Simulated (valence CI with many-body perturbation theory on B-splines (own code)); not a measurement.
# E1 transitions of Fr LVII

Level of theory: valence CI with perturbative core correlation (CI+MBPT): three valence electrons over a frozen Dirac-Fock core [Ar] 3d10, radial functions for each j: 11 s, 11 p, 9 d, 7 f, 5 g, 2 h, 1 i, with the one-electron correlation potential Σ1 (screened to all orders), the two-electron term Σ2, the three-electron term Σ3, Breit, model QED; selected single and double excitations, second order for the rest (own B-spline code, finite nucleus).

No measured spectrum was set against this ion. As an estimate, large intervals hold to a few tenths of a per cent, small ones and those within an open d or f shell to about a per cent.

Lines 1 to 50 of 282 in falling wavelength, among levels below 1015.0 eV, chosen from the strongest by gf and those to the six lowest levels. Wavelengths and rates use the calculated energies. Electric multipoles are in the length gauge, E1 and E2 with the static RPA response of the core. Weak lines are less certain than strong ones. Lines between different terms over intervals too small for the method are left out, as are lines whose strength nearly cancels. Where a level lies close to another of its J and parity, the split of strength between their lines is uncertain. The highest levels of a list are the least certain.

Levels are named by their leading jj configuration (3d3/2^4 stands for four electrons in 3d with j = 3/2), which in mixed levels can hold well under half, so a name can repeat and another be missing. Letters in brackets count levels of one name in rising energy.

```tsv
λ vac (Å)	Upper	Lower	A (s⁻¹)	log gf	Branch %
122.6	(4s^2 4p3/2) J=3/2	(4s 4p1/2^2) J=1/2	7.01e+07	-3.20	52.3
112.1	(4p1/2 4p3/2 4d3/2) J=7/2	(4s 4p3/2 4d3/2) J=5/2 [b]	1.23e+10	-0.73	0.6
108.3	(4s 4p1/2 4d3/2) J=5/2	(4s^2 4d3/2) J=3/2	1.99e+10	-0.68	30.1
108.1	(4s 4p1/2 4p3/2) J=3/2 [a]	(4s^2 4p3/2) J=3/2	4.25e+09	-1.53	20.4
105.3	(4p1/2 4p3/2 4d5/2) J=9/2	(4s 4p3/2 4d5/2) J=7/2 [b]	1.05e+10	-0.76	0.9
102.2	(4p1/2 4p3/2 4d5/2) J=7/2 [b]	(4s 4p3/2 4d5/2) J=5/2 [b]	2.21e+10	-0.56	1.1
101.1	(4p1/2 4p3/2^2) J=5/2	(4s 4p3/2^2) J=3/2	1.90e+10	-0.76	0.8
99.87	(4p1/2^2 4d3/2) J=3/2	(4s 4p1/2 4d3/2) J=3/2 [b]	2.17e+10	-0.89	9.8
99.78	(4s 4p1/2 4f5/2) J=7/2	(4s^2 4f5/2) J=5/2	3.08e+10	-0.43	6.9
99.44	(4s 4p1/2 4d5/2) J=7/2	(4s^2 4d5/2) J=5/2	2.90e+10	-0.46	5.6
98.68	(4s 4p1/2 4p3/2) J=5/2	(4s^2 4p3/2) J=3/2	2.47e+10	-0.67	100.0
98.07	(4s 4p1/2 4f7/2) J=9/2	(4s^2 4f7/2) J=7/2	3.70e+10	-0.27	12.8
97.85	(4p1/2^2 4d3/2) J=3/2	(4s 4p1/2 4d3/2) J=1/2	1.94e+10	-0.95	8.8
97.40	(4p1/2 4p3/2 4d3/2) J=5/2 [b]	(4s 4p3/2 4d3/2) J=5/2 [b]	1.25e+10	-0.97	0.3
96.76	(4p1/2 4p3/2 4d5/2) J=9/2	(4s 4p3/2 4d5/2) J=7/2 [a]	1.56e+10	-0.66	1.4
95.84	(4s 4p1/2 4f7/2) J=7/2 [b]	(4s^2 4f7/2) J=7/2	3.09e+10	-0.47	8.9
95.75	(4p1/2 4p3/2 4d3/2) J=5/2 [a]	(4s 4p3/2 4d3/2) J=5/2 [a]	2.15e+10	-0.75	1.5
95.49	(4p1/2 4p3/2 4d3/2) J=5/2 [a]	(4s 4p3/2 4d3/2) J=3/2 [a]	1.28e+10	-0.98	0.9
95.38	(4s 4p1/2 4f5/2) J=5/2 [b]	(4s^2 4f5/2) J=5/2	3.00e+10	-0.61	5.8
95.07	(4p1/2 4p3/2 4d5/2) J=1/2	(4s 4p3/2 4d5/2) J=3/2 [b]	3.99e+10	-0.97	2.1
94.77	(4s 4p1/2 4f5/2) J=3/2	(4s^2 4f5/2) J=5/2	3.44e+10	-0.73	5.6
94.63	(4s 4p1/2 4f7/2) J=5/2	(4s^2 4f7/2) J=7/2	3.49e+10	-0.55	7.6
94.15	(4p1/2^2 4p3/2) J=3/2	(4s 4p1/2 4p3/2) J=3/2 [b]	2.75e+10	-0.84	2.4
93.78	(4s 4p1/2 4d5/2) J=5/2 [b]	(4s^2 4d5/2) J=5/2	2.83e+10	-0.65	4.9
93.66	(4s 4p1/2^2) J=1/2	(4s^2 4p1/2) J=1/2	5.70e+10	-0.82	100.0
93.50	(4p1/2 4p3/2 4d3/2) J=3/2 [a]	(4s 4p3/2 4d3/2) J=3/2 [a]	2.38e+10	-0.90	1.2
93.31	(4p1/2 4p3/2 4d5/2) J=5/2 [a]	(4s 4p3/2 4d5/2) J=3/2 [a]	2.84e+10	-0.65	1.6
92.94	(4p1/2^2 4d5/2) J=5/2	(4s 4p1/2 4d5/2) J=3/2	3.24e+10	-0.60	5.2
92.91	(4s 4p1/2 4d3/2) J=3/2 [b]	(4s^2 4d3/2) J=3/2	2.45e+10	-0.90	0.6
92.71	(4p1/2 4p3/2 4d3/2) J=7/2	(4s 4p3/2 4d3/2) J=7/2	2.61e+10	-0.57	1.4
92.48	(4p1/2 4p3/2 4d5/2) J=3/2 [b]	(4s 4p3/2 4d5/2) J=1/2	1.99e+10	-0.99	0.6
92.28	(4s 4p1/2 4d5/2) J=3/2	(4s^2 4d5/2) J=5/2	3.74e+10	-0.72	3.9
91.58	(4p1/2 4p3/2 4d5/2) J=7/2 [b]	(4s 4p3/2 4d5/2) J=7/2 [b]	1.18e+10	-0.93	0.6
91.46	(4p1/2^2 4d5/2) J=5/2	(4s 4p1/2 4d5/2) J=5/2 [b]	3.99e+10	-0.52	6.4
91.20	(4p1/2 4p3/2 4d5/2) J=5/2 [b]	(4s 4p3/2 4d5/2) J=7/2 [b]	2.39e+10	-0.75	0.9
90.89	(4p1/2 4p3/2^2) J=1/2	(4s 4p3/2^2) J=1/2	6.14e+10	-0.82	2.3
90.74	(4p1/2^2 4f5/2) J=5/2	(4s 4p1/2 4f5/2) J=3/2	4.15e+10	-0.51	5.8
90.19	(4p1/2^2 4f5/2) J=5/2	(4s 4p1/2 4f5/2) J=5/2 [b]	5.17e+10	-0.42	7.3
90.03	(4p1/2^2 4f7/2) J=7/2	(4s 4p1/2 4f7/2) J=5/2	5.34e+10	-0.28	11.7
89.18	(4p1/2 4p3/2 4d5/2) J=3/2 [a]	(4s 4p3/2 4d5/2) J=5/2 [a]	5.61e+10	-0.57	2.8
88.96	(4p1/2^2 4f7/2) J=7/2	(4s 4p1/2 4f7/2) J=7/2 [b]	5.77e+10	-0.26	12.6
88.25	(4s 4p1/2 4p3/2) J=3/2 [b]	(4s^2 4p3/2) J=3/2	3.73e+10	-0.76	2.5
88.13	(4p1/2 4p3/2 4d5/2) J=5/2 [a]	(4s 4p3/2 4d5/2) J=5/2 [a]	3.49e+10	-0.61	1.9
87.12	(4p1/2^2 4f7/2) J=7/2	(4s 4p1/2 4f7/2) J=9/2	8.05e+10	-0.14	17.6
86.78	(4s 4p1/2 4p3/2) J=1/2	(4s^2 4p3/2) J=3/2	4.54e+10	-0.99	1.7
86.66	(4p1/2^2 4d3/2) J=3/2	(4s 4p1/2 4d3/2) J=5/2	9.14e+10	-0.39	41.3
86.65	(4p1/2^2 4d5/2) J=5/2	(4s 4p1/2 4d5/2) J=7/2	8.29e+10	-0.25	13.2
86.58	(4p1/2^2 4f5/2) J=5/2	(4s 4p1/2 4f5/2) J=7/2	8.35e+10	-0.25	11.8
85.21	(4p1/2 4p3/2 4d5/2) J=7/2 [a]	(4s 4p3/2 4d5/2) J=9/2	6.81e+10	-0.23	3.8
85.07	(4p1/2 4p3/2 4d5/2) J=7/2 [b]	(4s 4p3/2 4d5/2) J=7/2 [a]	2.29e+10	-0.70	1.1
```

How does gf follow from A for the line at 95.49 Å?

gf = 1.4992 × (2J+1)_upper × A / σ², with σ = 1047245 cm⁻¹ and 2J+1 = 6: gf = 0.105.

Cost: the run behind this took 3.6 min of wall time on one thread of Intel Xeon Platinum 8259CL (Skylake/Cascade Lake). The host was shared, so the time is rough.
